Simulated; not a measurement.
`CBOC=O`, relaxed with RKS PBE-D4/def2-SVP in the Gaussian-basis code of the program from a rough embedded geometry. The force threshold is 0.03 eV/Å; the program also tests the step.

Total charge 0; spin multiplicity 1.

Start:

```xyz
10

C     0.094    1.148   -1.363
B     0.039   -0.120   -0.447
O    -0.121    0.057    1.021
C    -0.071   -1.091    1.974
O     0.020   -2.221    1.535
H     0.129    0.846   -2.432
H     0.883    1.808   -1.079
H    -0.926    1.673   -1.217
H     0.154   -1.233   -0.958
H    -0.201   -0.867    2.966
```

(1) By how much does the energy fall, and how many steps does the optimiser take? (Estimate.)

(2) Which bonds change most? (Best estimate.)

(3) Give the relaxed structure. (An estimate is asked.)

## Answers

(1) Computed: 74.32 kJ/mol, in 22 steps, 3 of them rejected.

(2) Computed: O3–C4 from 1.493 to 1.374 Å; B2–O3 from 1.488 to 1.391 Å; C4–H10 from 1.025 to 1.120 Å; C1–H8 from 1.157 to 1.113 Å.

(3) The program gave:
```xyz
10

C     0.083    1.132   -1.286
B    -0.181   -0.118   -0.390
O     0.102   -0.031    0.969
C     0.087   -1.115    1.814
O     0.303   -2.253    1.492
H     0.713    0.844   -2.156
H     0.556    1.983   -0.759
H    -0.877    1.474   -1.734
H    -0.667   -1.153   -0.809
H    -0.119   -0.765    2.858
```
